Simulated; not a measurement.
Input:

Input:
```yaml
crystal:
  periodic: [false, false, false]
  atoms:
    - {symbol: Sb, position_ang: [0.00343563, -0.00004988, 0.25533134]}
    - {symbol: F, position_ang: [-1.37945032, -1.00852517, -0.46401559]}
    - {symbol: F, position_ang: [-0.19341695, 1.69352816, -0.47944651]}
    - {symbol: F, position_ang: [1.55339872, -0.68472034, -0.50341548]}
basis:
  gaussian:
    orbitals: def2-TZVPD
hamiltonian:
  xc: {name: r2SCANh}
total_charge: 1
magnetization: {spin_polarized: true, initial_magnetization: 1}
output: {forces: true}
```

Task: Which total energy does the run end on?

Result: -539.53648 Eh (r2SCANh/def2-TZVPD). The basis has 176 functions.
